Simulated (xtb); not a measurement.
H$_{2}$O$_{4}$S, triplet, geometry from GFN2-xTB (a higher spin typed on purpose: for a closed-shell molecule this is an excited state).

Input for xtb:
```
$ xtb mol.xyz --gfn 2 --uhf 2 --alpb ether --json

# file mol.xyz
7

O     -0.13307246     1.81684757     0.23011247
S     -0.31393379    -0.30843444     0.09477987
O     -0.75687588    -0.61418215    -1.23743200
O      0.00619614    -1.38839378     1.00892756
O      1.30976951     0.46067151    -0.18712793
H     -0.21362264     2.18930983    -0.65175740
H      1.82842473     0.54609589     0.61943872
```

Task: Predict the dipole moment from GFN2-xTB with ALPB(ether) in xtb 6.7.1.

Result: 3.34 D

Task: Predict the total energy from GFN2-xTB with ALPB(ether).

Result: -20.3832 Eh

Task: Predict the partial charges in atom order from GFN2-xTB with ALPB(ether).

Result: O1 -0.51, S2 1.34, O3 -0.55, O4 -0.57, O5 -0.49, H6 0.38, H7 0.40
